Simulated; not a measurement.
The numbers below are computed, except where a source is named.
Po10+, configuration [Xe] 4f14 5d6 (the NIST ground configuration).

Code: a radial shooting solver on a logarithmic mesh with Libxc functionals. Model: scalar-relativistic Kohn-Sham, LDA (Slater exchange, Perdew-Wang correlation), spin-polarised, spherical densities, point nucleus; open shells are filled with parallel spins first (spin-orbit coupling, left out, can overturn this in heavy ions).

Energy parts (eV):
total: -602800.25
kinetic: 686467.94
electron-nucleus: -1497269.05
Hartree: 218486.85
exchange-correlation: -10485.99

Orbitals (lengths in bohr, moments of r in powers of bohr; <r^-3> diverges for s and p1/2):
| orbital | occ. | eigenvalue (eV) | <r^4> | <r^-3> |
|---|---|---|---|---|
| 1s up | 1 | -93383.25 | 3.135e-07 | - |
| 1s down | 1 | -93383.23 | 3.135e-07 | - |
| 2s up | 1 | -16990.34 | 0.00004478 | - |
| 2s down | 1 | -16989.74 | 0.00004478 | - |
| 2p up | 3 | -14518.65 | 0.00003779 | 32560 |
| 2p down | 3 | -14518.13 | 0.00003779 | 32560 |
| 3s up | 1 | -4246.313 | 0.001600 | - |
| 3s down | 1 | -4245.984 | 0.001600 | - |
| 3p up | 3 | -3542.953 | 0.001807 | 7625 |
| 3p down | 3 | -3542.607 | 0.001806 | 7625 |
| 3d up | 5 | -2847.736 | 0.001386 | 911.4 |
| 3d down | 5 | -2847.258 | 0.001385 | 911.4 |
| 4s up | 1 | -1110.566 | 0.03431 | - |
| 4s down | 1 | -1109.945 | 0.03428 | - |
| 4p up | 3 | -879.9844 | 0.04631 | 1908 |
| 4p down | 3 | -879.3572 | 0.04622 | 1907 |
| 4d up | 5 | -620.1915 | 0.06092 | 203.1 |
| 4d down | 5 | -619.4585 | 0.06065 | 203.2 |
| 4f up | 7 | -334.6836 | 0.08787 | 42.45 |
| 4f down | 7 | -333.8200 | 0.08652 | 42.57 |
| 5s up | 1 | -329.1264 | 0.6982 | - |
| 5s down | 1 | -325.9458 | 0.6917 | - |
| 5p up | 3 | -260.8139 | 1.111 | 409.4 |
| 5p down | 3 | -257.2106 | 1.106 | 413.4 |
| 5d up | 5 | -181.7330 | 2.223 | 35.55 |
| 5d down | 1 | -177.9334 | 2.253 | 35.64 |

The highest occupied level is 5d down at -177.93 eV. Summed over all electrons, <r^2> = 21.06 bohr^2, which gives a Langevin (diamagnetic) susceptibility term of -16.7 x 10^-6 cm^3/mol. Spin moment in Bohr magnetons: 4. The density falls to 0.001 e/bohr^3 at r = 2.35 bohr. For comparison, the ionisation energy in NIST's Atomic Spectra Database is 186 eV (theoretical). In exact Kohn-Sham theory the highest level is minus the ionisation energy; the functional's error, spin-orbit coupling or QED terms that a run lacks, the filling of open shells and the uncertainty of a tabulated value can all part the two.

Cost: the calculation behind this took 0.3 s of wall time on one thread (processor not recorded).
